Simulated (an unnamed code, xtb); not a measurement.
## Ranking isomers of C5H5Cl2N

5 gas-phase structures of C5H5Cl2N, from a drawn sample of its isomers (lower ones may exist). Each was relaxed with GFN2-xTB; where two conformers were screened, the lower at r2SCAN-D4/def2-SVP is listed:

A. `N#CC/C=C\C(Cl)Cl`, a singlet
B. `C=C(C#N)CC(Cl)Cl`, a singlet
C. `N#CC1(C(Cl)Cl)CC1`, a singlet
D. `C/C(Cl)=C(/C#N)CCl`, a singlet
E. `[H]/N=C\CC#CC(Cl)Cl`, a singlet

**Question.** Make a reasoned guess at their ranking by r2SCAN-D4/def2-SVP single-point energy.

**Answer.** Calculated order at r2SCAN-D4/def2-SVP: D (0.0), B (5.1), C (9.4), A (10.5), E (44.2) kcal/mol.

Energies above the lowest of each column, in kcal/mol; the last columns are at PBE-D3(BJ)/def2-SVP geometries and were run for some of them only (a dash: not run or not comparable):

```tsv
structure	GFN2-xTB	HF/STO-3G	r2SCAN-D4/def2-SVP	PBE-D3(BJ)/def2-SVP	CCSD(T)/def2-SVP + ΔMP2/def2-TZVPP
D	0.0	0.0	0.0	0.0	0.0
B	9.1	5.1	5.1	5.4	2.4
C	5.5	4.6	9.4	9.9	10.8
A	10.3	9.8	10.5	10.0	8.3
E	29.4	54.0	44.2	–	–
```

Every level run on D puts it lowest or level with the lowest. CCSD(T)/def2-SVP + ΔMP2/def2-TZVPP orders those it was run on as D (0.0), B (2.4), A (8.3), C (10.8) kcal/mol. Flexible structures stand in one conformer each, not always the lowest. Frequencies (GFN2-xTB) were run for A, B, C, D alone. ΔMP2 is the change of the MP2 energy from the smaller to the larger basis.

Over these structures GFN2-xTB departs from r2SCAN-D4/def2-SVP by 5.1 kcal/mol on average once a common shift is removed. The r2SCAN-D4/def2-SVP energy: about 2.4 s on a shared host (unnamed code).

Hardware used for the timed runs behind this: 4 threads of Arm Neoverse V1. The machines were shared with other jobs. The unnamed code was a development build.
